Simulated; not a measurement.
## Errors in the atomisation enthalpy at 298 K

10 molecules with two or more fluorines; the atomisation enthalpy at 298 K in kJ/mol, computed less measured. Shapes, held fixed at every level: PBE0-D4/def2-TZVP. Flexible molecules stand in one conformer, not always the lowest. Thermal terms are harmonic and unscaled (PBE0-D4/def2-TZVP); the spin-orbit lowering of the free atoms is taken from their spectra. Programs: an electronic-structure code. Measured values: Active Thermochemical Tables, CRC Handbook of Chemistry and Physics, NIST-JANAF tables.

Levels: A = SPW92/def2-TZVPP; B = r2SCAN-D4/def2-TZVPP; C = CCSD(T)/def2-TZVPP.

```
                           molecule  from tabulated heats     A    B     C
          CClF3 (SMILES FC(F)(F)Cl)                  1787  +477  +26   -66
                 CH2F2 (SMILES FCF)                  1763  +331   +1   -48
   C2ClF3 (chlorotrifluoroethylene)                  2299  +617  +39   -88
       PF5 (pentafluorophosphorane)                  2308  +509  -10  -108
C2Br2F4 (SMILES FC(F)(Br)C(F)(F)Br)                  2764  +783  +65   -86
  C2BrF5 (SMILES FC(F)(F)C(F)(F)Br)                  3007  +815  +55   -94
     C2H3F3 (1,1,2-trifluoroethane)                  3057  +515  -53  -146
        C2H4F2 (1,2-difluoroethane)                  2915  +493   +2   -78
  Si(CH3)F3 (methyltrifluorosilane)                  3292  +489  +36   -45
    C3H3F3 (3,3,3-trifluoropropene)                  3657  +717  +33   -93
```

Sum up the errors.


```csv
level,kind,mean error,mean absolute error,worst case
SPW92/def2-TZVPP,LDA,+574.6,574.6,C2BrF5
r2SCAN-D4/def2-TZVPP,meta-GGA,+19.4,32.0,C2Br2F4
CCSD(T)/def2-TZVPP,coupled cluster or CI,-85.2,85.2,C2H3F3
```

On this set r2SCAN-D4/def2-TZVPP has the smallest mean absolute error and SPW92/def2-TZVPP the largest. SPW92/def2-TZVPP is too high in 10 of 10; r2SCAN-D4/def2-TZVPP is too high in 8 of 10; CCSD(T)/def2-TZVPP is too low in 10 of 10. The heats of C2ClF3, PF5, C2BrF5, C3H3F3 come from older tables and can be uncertain by 10 kJ/mol or more. The molecules' own spin-orbit binding is left out, so errors for heavy halides read too negative. The tabulated values of C2Br2F4, C2H3F3, Si(CH3)F3 are in doubt (older tables, estimates, or at odds with other calculations) and kept here. Over the 7 molecules whose values aren't doubted the mean absolute errors are A 565.6; B 23.7; C 82.1. Correlated wave functions converge slowly with the basis. Relativity is left out for Br. Outer-core shells of Br are correlated, in sets that cover them unevenly. The set is small.

Time and hardware: 40 timed runs behind this (inputs of 5 to 9 atoms) took 0.25 s to 2.4 min of wall time each (median 5.8 s), on 1 to 4 threads of various AMD EPYC, Arm Neoverse and Intel Xeon processors (where recorded), plus one NVIDIA H100 GPU for 6 of the runs. For example: r2SCAN-D4/def2-TZVPP single point (10 runs), 0.9 to 9 s each on 2 to 4 threads, plus one NVIDIA H100 GPU for one of the runs; CCSD(T)/def2-TZVPP single point (10 runs), 2.5 s to 2.4 min each on 2 to 4 threads, plus one NVIDIA H100 GPU for 2 of the runs; PBE0-D4/def2-TZVP vibrational analysis (9 runs), 7 s to 1.7 min each on 2 to 4 threads, plus one NVIDIA H100 GPU for 2 of the runs. Each time covers all that its run computed. Some hosts and some GPUs were shared, so the times are rough. The program was a development build.
